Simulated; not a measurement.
Geometry (Å), basis def2-TZVP:
```xyz
2

Cl     0.05882    -0.02365    -1.25000
Cl    -0.05584     0.08650     1.26400
```

Output of a run of the program:

```
WARN dft: RAYON_NUM_THREADS=1 ignored (pool sized by the plan → 1); use --threads N
Functional definition: B3LYP
integrals: 0.01 GiB planned
526 factors; their error is unknown
mean field: 0.23 GiB planned
mean field evaluation 1: about -25047.7843 eV, gradient 1.2e1 eV
mean field evaluation 2: about -25047.8091 eV, gradient 1.2e1 eV
mean field evaluation 4: about -25048.4207 eV, gradient 4.1e-1 eV
mean field evaluation 8: about -25048.4859 eV, gradient 4.4e-4 eV
mean field -25048.48587719 eV, -920.5148775133 hartree, gradient 4.4e-5 eV, S^2 0.753125; 0 other end points of the search recorded, 0 dependent functions left out
the calculation of the forces begins
reference -25048.48605380 eV, -920.5148840034 hartree; 18, 17 occupied and 56, 57 virtual orbitals, 526 factors
relax step   1: F+E_penalty+E_count = -25048.53936447 eV  Δ(F+E_penalty+E_count) = +0.000e0 eV  max|allowed force component| = 7.829e-1 eV/Å  Δτ_max = 0.0000 Å  (26 SCF iters, accepted)
these checks for a lower state are left out or cut short: starts, cluster_reference, orbital_swaps, neighbouring_geometries, increment
integrals: 0.01 GiB planned
526 factors; their error is unknown
mean field: 0.23 GiB planned
mean field evaluation 16: about -25048.5436 eV, gradient 9.6e-6 eV
mean field -25048.54362075 eV, -920.5169995498 hartree, gradient 3.3e-5 eV, S^2 0.753282; 0 other end points of the search recorded, 0 dependent functions left out
the calculation of the forces begins
reference -25048.54380024 eV, -920.5170061460 hartree; 18, 17 occupied and 56, 57 virtual orbitals, 526 factors
relax step   2: F+E_penalty+E_count = -25048.59628141 eV  Δ(F+E_penalty+E_count) = -5.692e-2 eV  max|allowed force component| = 2.458e-1 eV/Å  Δτ_max = 0.0574 Å  (28 SCF iters, accepted)
these checks for a lower state are left out or cut short: starts, cluster_reference, orbital_swaps, neighbouring_geometries, increment
integrals: 0.01 GiB planned
526 factors; their error is unknown
mean field: 0.23 GiB planned
mean field -25048.55220403 eV, -920.5173149796 hartree, gradient 4.0e-5 eV, S^2 0.753353; 0 other end points of the search recorded, 0 dependent functions left out
the calculation of the forces begins
reference -25048.55238446 eV, -920.5173216102 hartree; 18, 17 occupied and 56, 57 virtual orbitals, 526 factors
relax step   3: F+E_penalty+E_count = -25048.60441125 eV  Δ(F+E_penalty+E_count) = -8.130e-3 eV  max|allowed force component| = 6.944e-2 eV/Å  Δτ_max = 0.0263 Å  (29 SCF iters, accepted)
these checks for a lower state are left out or cut short: starts, cluster_reference, orbital_swaps, neighbouring_geometries, increment
integrals: 0.01 GiB planned
526 factors; their error is unknown
mean field: 0.23 GiB planned
mean field -25048.55329211 eV, -920.5173549657 hartree, gradient 3.8e-5 eV, S^2 0.753388; 0 other end points of the search recorded, 0 dependent functions left out
the calculation of the forces begins
reference -25048.55347293 eV, -920.5173616107 hartree; 18, 17 occupied and 56, 57 virtual orbitals, 526 factors
relax step   4: F+E_penalty+E_count = -25048.60523575 eV  Δ(F+E_penalty+E_count) = -8.245e-4 eV  max|allowed force component| = 5.511e-3 eV/Å  Δτ_max = 0.0132 Å  (29 SCF iters, accepted)
these checks for a lower state are left out or cut short: starts, cluster_reference, orbital_swaps, neighbouring_geometries, increment
integrals: 0.01 GiB planned
526 factors; their error is unknown
mean field: 0.23 GiB planned
mean field evaluation 32: about -25048.5533 eV, gradient 1.9e-2 eV
mean field -25048.55327668 eV, -920.5173543988 hartree, gradient 1.9e-5 eV, S^2 0.753385; 0 other end points of the search recorded, 0 dependent functions left out
the calculation of the forces begins
reference -25048.55345747 eV, -920.5173610428 hartree; 18, 17 occupied and 56, 57 virtual orbitals, 526 factors
relax step   5: F+E_penalty+E_count = -25048.60524139 eV  Δ(F+E_penalty+E_count) = -5.635e-6 eV  max|allowed force component| = 8.647e-5 eV/Å  Δτ_max = 0.0010 Å  (22 SCF iters, accepted)
integrals: 0.01 GiB planned
526 factors; their error is unknown
mean field: 0.23 GiB planned
mean field -25048.55327668 eV, -920.5173543988 hartree, gradient 1.9e-5 eV, S^2 0.753385; 2 other end points of the search recorded, 0 dependent functions left out
the calculation of the forces begins
reference -25048.55345747 eV, -920.5173610428 hartree; 18, 17 occupied and 56, 57 virtual orbitals, 526 factors
Total energy: -25048.60542218 eV, -920.5192707106 hartree
Atom 0 at     0.063183    -0.027836    -1.345603 Å, force    -0.000004     0.000004     0.000086 eV/Å
Atom 1 at    -0.060197     0.090693     1.359606 Å, force     0.000004    -0.000004    -0.000086 eV/Å
Dipole moment:    -0.000000     0.000000     0.000000 e Å
```

**Question.** Write an input that produces this run.

**Answer.** One answer among several that fit: 
Input:
```yaml
crystal:
  periodic: [false, false, false]
  atoms:
    - {symbol: Cl, position_ang: [0.05882299, -0.02364695, -1.24999650]}
    - {symbol: Cl, position_ang: [-0.05583679, 0.08650425, 1.26399958]}
basis:
  gaussian:
    orbitals: def2-TZVP
hamiltonian:
  xc: b3lyp
  dispersion: d3bj
total_charge: -1
magnetization: {spin_polarized: true, initial_magnetization: 1}
relax: {f_tol: 0.002, max_steps: 150}
```
